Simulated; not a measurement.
Po+, configuration [Hg] 6p2 7f1 (not the ground configuration).

All-electron calculation, Dirac Kohn-Sham, PBE, spin-unpolarised, spherical densities, point nucleus; open shells fill j = l - 1/2 first. Program: a radial shooting solver on a logarithmic mesh with Libxc functionals.

Energy parts (hartree):
| part | energy |
|---|---|
| total | -22246.9972 |
| kinetic | 26150.6421 |
| electron-nucleus | -56471.1066 |
| Hartree | 8480.1283 |
| exchange-correlation | -406.6610 |

Orbitals (lengths in bohr, moments of r in powers of bohr; r(max) is where P^2 peaks; r(90%) holds 90 % of the orbital's charge):
| orbital | occ. | eigenvalue (hartree) | <r> | r(max) | <1/r> | r(90%) |
|---|---|---|---|---|---|---|
| 1s1/2 | 2 | -3422.456 | 0.01553 | 0.009468 | 105.4 | 0.0285 |
| 2s1/2 | 2 | -617.5597 | 0.06464 | 0.05545 | 26.16 | 0.102 |
| 2p1/2 | 2 | -593.5268 | 0.05291 | 0.04041 | 26.08 | 0.0887 |
| 2p3/2 | 4 | -503.2322 | 0.06208 | 0.04836 | 20.52 | 0.101 |
| 3s1/2 | 2 | -150.2819 | 0.1681 | 0.1561 | 9.581 | 0.248 |
| 3p1/2 | 2 | -139.4348 | 0.1587 | 0.1452 | 9.484 | 0.239 |
| 3p3/2 | 4 | -119.1472 | 0.1754 | 0.1612 | 8.026 | 0.263 |
| 3d3/2 | 4 | -101.4824 | 0.1521 | 0.1250 | 7.927 | 0.237 |
| 3d5/2 | 6 | -97.19994 | 0.1571 | 0.1293 | 7.608 | 0.243 |
| 4s1/2 | 2 | -35.37888 | 0.3698 | 0.3500 | 4.077 | 0.530 |
| 4p1/2 | 2 | -30.64443 | 0.3704 | 0.3472 | 3.966 | 0.538 |
| 4p3/2 | 4 | -25.61139 | 0.4052 | 0.3793 | 3.462 | 0.587 |
| 4d3/2 | 4 | -17.93928 | 0.4079 | 0.3697 | 3.269 | 0.607 |
| 4d5/2 | 6 | -17.00048 | 0.4189 | 0.3793 | 3.157 | 0.623 |
| 4f5/2 | 6 | -7.02341 | 0.4261 | 0.3325 | 2.836 | 0.672 |
| 5s1/2 | 2 | -6.85583 | 0.8100 | 0.7540 | 1.720 | 1.15 |
| 4f7/2 | 8 | -6.80374 | 0.4321 | 0.3369 | 2.794 | 0.682 |
| 5p1/2 | 2 | -5.19085 | 0.8595 | 0.7870 | 1.599 | 1.23 |
| 5p3/2 | 4 | -4.19348 | 0.9469 | 0.8622 | 1.414 | 1.36 |
| 5d3/2 | 4 | -1.85093 | 1.149 | 0.9817 | 1.146 | 1.71 |
| 5d5/2 | 6 | -1.72399 | 1.188 | 1.011 | 1.104 | 1.77 |
| 6s1/2 | 2 | -1.14633 | 1.985 | 1.768 | 0.6518 | 2.85 |
| 6p1/2 | 2 | -0.77018 | 2.323 | 2.021 | 0.5503 | 3.39 |
| 6p3/2 | 0 | -0.65539 | 2.586 | 2.253 | 0.4882 | 3.76 |
| 7f5/2 | 1 | -0.05286 | 19.81 | 22.48 | 0.07858 | 27.7 |
| 7f7/2 | 0 | -0.05273 | 19.78 | 22.54 | 0.07872 | 27.8 |

The highest occupied level is 7f5/2 at -1.438 eV. The configuration is held as typed, so some empty levels lie below it. The density falls to 0.001 e/bohr^3 at r = 3.97 bohr. Summed over all electrons, <r^2> = 501.1 bohr^2, which gives a Langevin (diamagnetic) susceptibility term of -397 x 10^-6 cm^3/mol.

Timing: the run behind this needed 0.31 s of wall time on one thread (processor not recorded).
